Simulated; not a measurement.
Isolated molecules relaxed with PBE0-D4/def2-TZVP; ΔE leaves out vibrations. CCSD(T)/CBS adds triple-zeta CCSD(T) − MP2 to the extrapolated MP2 energy (def2 sets, frozen cores). Functionals use def2-TZVPP. Scalar relativity is left out up to krypton. One conformer a species, not always the lowest.

`[OH][Zn][SiH3]` + `C=[C]([AlH2])[SiH2]O` → `O[SiH2][Zn][SiH3]` + `C=[C](O)[AlH2]`  (redistribution)

CCSD(T)/CBS gives +135.1 kJ/mol.

Q: Another level gave +115.3 kJ/mol. Which?
A. HF/def2-TZVPP
B. SCS-MP2/def2-TZVPP
C. PBE-D4/def2-TZVPP
D. r2SCAN/def2-TZVPP

A: D. r2SCAN 115.3, HF/def2-TZVPP 126.8, SCS-MP2/def2-TZVPP 144.2, PBE-D4 99.0 kJ/mol.

Largest T1 diagnostic among the species: 0.016.

From PBE to PBE0 (25 % exact exchange), in def2-TZVPP and without D4, ΔE moves by +7.5 kJ/mol. In def2-TZVPP, CCSD(T) changes the Hartree–Fock value by +5.3 kJ/mol (the triples alone add −0.3 kJ/mol) and MP2 changes it by +22.0 kJ/mol. The D4 term adds +6.2 kJ/mol with B3LYP and +3.5 kJ/mol with PBE0; it sums over pairs of atoms, weighted by their polarisabilities, and B3LYP, whose exchange is more repulsive, gets the larger term.

B3LYP here is the variant with VWN-RPA as its local correlation; programs differ in this.

CCSD(T)/CBS has its own doubt, a few kJ/mol, so smaller differences from it don't rank the levels.

Wall-clock times of runs on species here (7 to 12 atoms): PBE-D4/def2-TZVPP single point (4 runs), 2.1 to 3.3 s each; PBE0-D4/def2-TZVP vibrational analysis (3 runs), 1.8 to 2.9 min each. They ran on 2 to 4 threads of various AMD EPYC, Arm Neoverse and Intel Xeon processors (where recorded). Some hosts were shared with other jobs. The program was a development build.
